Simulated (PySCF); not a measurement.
Compound: 2,6-lutidine, C7H9N.
Atom-mapped SMILES: `[CH3:1][c:2]1[cH:3][cH:4][cH:5][c:6]([CH3:7])[n:8]1` (hydrogens: H9, H10, H11 on C1; H12 on C3; H13 on C4; H14 on C5; H15, H16, H17 on C7)

The geometry is computed with GFN2-xTB (gas phase).

(1) List the bond lengths and angles at this level.

Results:

(1) 
```
                  bond  length (pm)     order
          C1–C2, C6–C7        149.8    single
          C2–C3, C5–C6        139.2  aromatic
          C3–C4, C4–C5        138.4  aromatic
          C2–N8, C6–N8        132.5  aromatic
C1–H9 and 5 like bonds        108.8    single
        C3–H12, C5–H14        108.0    single
                C4–H13        108.1    single
```

Bonds in one row agree within 1 pm and their mean is given. Orders are formal, as drawn. A selection of angles:
```
   angle  degrees
C1–C2–C3    121.3
C1–C2–N8    116.7
C3–C2–N8    122.1
C2–C3–C4    118.6
C3–C4–C5    119.0
C2–N8–C6    119.7
```

The 6-membered ring C2–C3–C4–C5–C6–N8 has internal angles of 118.6° to 122.1° (sum 720°, against 720° for a flat polygon); it is planar, 0.00 Å rms from its mean plane, widest ring torsion 0°. The C–C distances run from 1.384 Å (C4–C5, aromatic) to 1.498 Å (C1–C2, drawn single), a spread of 0.114 Å. The 8 heavy atoms lie in one plane (0.000 Å rms).

Point group: C2v (every atom within 0.08 Å of its image). No GFN2-xTB frequencies stand behind this structure, so it isn't proved a minimum.

Time and hardware: the TDDFT wB97X-D/def2-SVPD run behind this (17 atoms in its input) took 46 s (wall time) on one thread (processor not recorded).
